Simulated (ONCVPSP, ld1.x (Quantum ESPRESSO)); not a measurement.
# Hardness and transferability of assorted potentials

Generated with ld1.x 7.5 (TM, RRKJ, ultrasoft, PAW), atompaw 4.2 or ONCVPSP 4.0.1. The cutoff is in Ry: for ld1.x and atompaw files where the sum of valence levels is converged to 10 mRy in a Bessel basis, for ONCV files where the hardest occupied wave has 1 mHa per electron of residual kinetic energy. The error is the largest all-electron minus pseudo excitation energy over each file’s own test configurations (ionisations up to +4, promotions, holes and added fractions of an electron), all of which were solved. The labels leave out finer settings (local radius, basis sizes, second energies), which also bear on the numbers. Spin-polarised tests are not counted. The rows are a selection from randomly drawn settings: files with unsolved tests, undetermined cutoffs or missed reference levels are left out.

A true bound ghost makes a file unfit for plane-wave use even where its test errors are small: the radial tests pick states by their node count and pass the ghost by.

```csv
element,potential,cutoff (Ry),largest error (meV),bound ghosts
N,"RRKJ, revPBE, non-relativistic, rc 1.05/1.75 (sp), local p, core correction no, reference 2s2 2p3",70,+1489,none
Co,"ONCV, PW91, scalar-relativistic, rc 1.00/1.00/1.70 (spd), local smoothed, core correction yes, reference 3s2 3p6 3d7 4s1.5, qcut 12/12.9/10.2, projectors 2/2/2",109,+31,none
Co,"ONCV, PBEsol, scalar-relativistic, rc 0.75/1.25/0.85 (spd), local smoothed, core correction no, reference 3s2 3p6 3d6, qcut 10.5/13/10, projectors 2/1/2",848,+33,none
Br,"ONCV, PBE, scalar-relativistic, rc 0.80/0.80/0.90 (spd), local smoothed, core correction yes, reference 3s2 3p6 3d10 4s2 4p5, qcut 17.5/21.2/17.2, projectors 2/2/2",251,+173,none
Ag,"ONCV, PBE, scalar-relativistic, rc 1.35/1.55/1.75 (spd), local smoothed, core correction no, reference 4s2 4p6 4d9 5s2, qcut 8.1/8.8/8.4, projectors 2/1/1",55,-4.2,none
Ag,"ONCV, PBE, fully relativistic, rc 1.05/1.35/2.00 (spd), local smoothed, core correction yes, reference 4s2 4p6 4d10 5p1, qcut 6.2/8.2/8.5, projectors 2/3/2",214,-98,none
Sb,"ONCV, PBE, scalar-relativistic, rc 2.05/2.35/1.00 (spd), local smoothed, core correction yes, reference 4d10 5s2 5p2.5, qcut 2.7/3.6/10, projectors 3/2/2",96,-214,"s, p"
Re,"ONCV, PBE, scalar-relativistic, rc 1.54/2.24/3.32 (spd), local smoothed, core correction no, reference 5s2 5p6 5d4, qcut 6/9.3/6.7, projectors 2/2/2",36,+61,none
U,"ONCV, LDA (Perdew-Wang 92), non-relativistic, rc 2.65/2.95/2.40/1.75 (spdf), local smoothed, core correction yes, reference 5f3 6s2 6p6 6d1 7s1.5 7p0.5, qcut 3.5/4.9/3.7/11.7, projectors 2/2/2/3",90,-17,none
```

Fill in the row for Zn: ONCV, PBEsol, scalar-relativistic, rc 1.00/1.10/1.10 (spd), local smoothed, core correction yes, reference 3s2 3p6 3d10 4s0.5, qcut 13.7/11.9/11.7, projectors 2/2/1.

cutoff 132 Ry, largest error +35 meV, bound ghosts: none.

Cost: 10 timed runs behind this took 1.7 to 7.8 s of wall time each (median 4.2 s), on one thread (processor not recorded).
